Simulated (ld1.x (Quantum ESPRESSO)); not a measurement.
## Plane-wave convergence, TM semilocal potential for curium

```json
{
  "Element": "curium (Cm)",
  "Generator": "ld1.x (Quantum ESPRESSO) 7.5",
  "Type": "norm-conserving Troullier–Martins (semilocal form)",
  "Functional": "PW91",
  "Relativity": "scalar-relativistic",
  "Frozen core": "[Xe] 4f14",
  "Valence charge": "28",
  "Reference configuration": "5d10 5f7 6s2 6p6 6d1 7s1.5 7p0 (charge +0.5)",
  "Partial waves": "6s (bound): rc 1.65 bohr; 5d (bound): rc 1.10 bohr; 5f (bound): rc 1.00 bohr; 6p (bound): rc 2.10 bohr",
  "Local potential": "the p channel",
  "Core correction": "a·sin(br)/r model core inside 1.05 bohr"
}
```

Occupied shells without a wave of their own: 6d, 7s. They enter only through the test configuration that unscreens the potential, and ld1.x also counts them in the model core charge.

The pseudo-atom Hamiltonian at the reference potential is diagonalised in spherical Bessel functions j_l(qr) that vanish at 20 bohr, with q² up to the cutoff. All-electron valence levels (Ry): 6s -4.3496, 7s -0.5268, 5d -9.1246, 6d -0.3561, 5f -0.7275, 6p -2.1362, 7p -0.2377.

**Question.** How do the lowest levels (Ry) of each channel move with the cutoff, and are there ghosts?

**Answer.**

```json
{"cutoff (Ry)": "8", "s #1": "-3.7986", "s #2": "-0.4745", "s #3": "-0.0969", "d #1": "-1.1491", "d #2": "-0.0771", "d #3": "0.0359", "f #1": "0.0190", "p #1": "-2.0855", "p #2": "-0.2356", "p #3": "-0.0379", "Σ f·Δε (mRy)": "86778.6"}
{"cutoff (Ry)": "15", "s #1": "-4.1633", "s #2": "-0.5109", "s #3": "-0.1043", "d #1": "-2.7896", "d #2": "-0.1120", "d #3": "0.0158", "f #1": "0.0185", "p #1": "-2.1080", "p #2": "-0.2396", "p #3": "-0.0394", "Σ f·Δε (mRy)": "69416.9"}
{"cutoff (Ry)": "21", "s #1": "-4.3038", "s #2": "-0.5360", "s #3": "-0.1095", "d #1": "-4.5159", "d #2": "-0.1469", "d #3": "0.0009", "f #1": "0.0182", "p #1": "-2.1275", "p #2": "-0.2408", "p #3": "-0.0398", "Σ f·Δε (mRy)": "51681.1"}
{"cutoff (Ry)": "35", "s #1": "-4.3194", "s #2": "-0.5407", "s #3": "-0.1105", "d #1": "-7.0712", "d #2": "-0.2238", "d #3": "-0.0204", "f #1": "0.0159", "p #1": "-2.1350", "p #2": "-0.2417", "p #3": "-0.0401", "Σ f·Δε (mRy)": "25952.4"}
{"cutoff (Ry)": "45", "s #1": "-4.3380", "s #2": "-0.5421", "s #3": "-0.1108", "d #1": "-8.1411", "d #2": "-0.2769", "d #3": "-0.0300", "f #1": "-0.0147", "p #1": "-2.1359", "p #2": "-0.2417", "p #3": "-0.0401", "Σ f·Δε (mRy)": "14940.6"}
{"cutoff (Ry)": "60", "s #1": "-4.3479", "s #2": "-0.5438", "s #3": "-0.1111", "d #1": "-8.8883", "d #2": "-0.3334", "d #3": "-0.0377", "f #1": "-0.2366", "p #1": "-2.1362", "p #2": "-0.2417", "p #3": "-0.0402", "Σ f·Δε (mRy)": "5834.7"}
{"cutoff (Ry)": "90", "s #1": "-4.3492", "s #2": "-0.5440", "s #3": "-0.1112", "d #1": "-9.1183", "d #2": "-0.3630", "d #3": "-0.0411", "f #1": "-0.5691", "p #1": "-2.1362", "p #2": "-0.2417", "p #3": "-0.0402", "Σ f·Δε (mRy)": "1174.3"}
{"cutoff (Ry)": "110", "s #1": "-4.3496", "s #2": "-0.5440", "s #3": "-0.1112", "d #1": "-9.1224", "d #2": "-0.3646", "d #3": "-0.0413", "f #1": "-0.6680", "p #1": "-2.1362", "p #2": "-0.2417", "p #3": "-0.0402", "Σ f·Δε (mRy)": "438.5"}
{"cutoff (Ry)": "160", "s #1": "-4.3496", "s #2": "-0.5440", "s #3": "-0.1112", "d #1": "-9.1243", "d #2": "-0.3647", "d #3": "-0.0413", "f #1": "-0.7236", "p #1": "-2.1362", "p #2": "-0.2417", "p #3": "-0.0402", "Σ f·Δε (mRy)": "30.7"}
{"cutoff (Ry)": "200", "s #1": "-4.3496", "s #2": "-0.5440", "s #3": "-0.1112", "d #1": "-9.1247", "d #2": "-0.3648", "d #3": "-0.0413", "f #1": "-0.7272", "p #1": "-2.1362", "p #2": "-0.2417", "p #3": "-0.0402", "Σ f·Δε (mRy)": "1.9"}
{"cutoff (Ry)": "300", "s #1": "-4.3496", "s #2": "-0.5440", "s #3": "-0.1112", "d #1": "-9.1247", "d #2": "-0.3648", "d #3": "-0.0413", "f #1": "-0.7274", "p #1": "-2.1362", "p #2": "-0.2417", "p #3": "-0.0402", "Σ f·Δε (mRy)": "0.2"}
{"cutoff (Ry)": "400", "s #1": "-4.3496", "s #2": "-0.5440", "s #3": "-0.1112", "d #1": "-9.1247", "d #2": "-0.3648", "d #3": "-0.0413", "f #1": "-0.7274", "p #1": "-2.1362", "p #2": "-0.2417", "p #3": "-0.0402", "Σ f·Δε (mRy)": "0.0"}
```

Result: no extra level below or beside the all-electron valence levels (s, d, f, p tested); the semilocal form is local in each channel, so this says nothing of the separable form that plane-wave codes build from it; 10 mRy is reached at 180 Ry and 1 mRy at 230 Ry.

ld1.x takes every shell without a wave as core, so the model core holds the 6d, 7s electrons as well and exchange and correlation see them twice. This cancels in the reference configuration, but the file is broken for other ones, and its errors say nothing about a proper core correction. 2 of 7 tests not solved or not reliable.

The calculation behind this took 3.4 s of wall time on one thread (processor not recorded).
